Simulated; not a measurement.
The numbers below are computed, except where a source is named.
Task: Ionisation ladder of einsteinium, from Es88+ to Es98+. Each ion is in the ground configuration listed by NIST, and IE = E(next ion) - E(this ion), with E = 0 for the bare nucleus. Code: a radial shooting solver on a logarithmic mesh with Libxc functionals. Model: scalar-relativistic Kohn-Sham, BLYP, spin-polarised, spherical densities, finite nucleus; open shells are filled with parallel spins first (spin-orbit coupling, left out, can overturn this in heavy ions); Fermi nuclear charge, rms radius 5.85 fm (estimated from 0.836 A^(1/3) + 0.57 fm).

| species | configuration | IE, Delta-SCF (eV) | <r> HOMO (bohr) |
|---|---|---|---|
| Es88+ | [Ne] 3s1 | ? | 0.123 |
| Es89+ | [Ne] | 31094 | 0.0479 |
| Es90+ | [He] 2s2 2p5 | ? | 0.0477 |
| Es91+ | [He] 2s2 2p4 | 32030 | 0.0474 |
| Es92+ | [He] 2s2 2p3 | 32653 | 0.0472 |
| Es93+ | [He] 2s2 2p2 | 33136 | 0.0469 |
| Es94+ | [He] 2s2 2p1 | 33611 | 0.0467 |
| Es95+ | [He] 2s2 | 39071 | 0.0495 |
| Es96+ | [He] 2s1 | ? | 0.0494 |
| Es97+ | [He] | 155128 | 0.0121 |
| Es98+ | 1s1 | ? | 0.0121 |

Estimate the withheld Delta-SCF values.

Result: Es88+: 14717.1 eV (NIST 14700); Es90+: 31566 eV (NIST 30100); Es96+: 39582 eV (NIST 39451); Es98+: 157298 eV (NIST 156927).

Timing: 11 timed runs behind this took 0.04 to 0.13 s of wall time each (median 0.11 s), on one thread (processor not recorded).
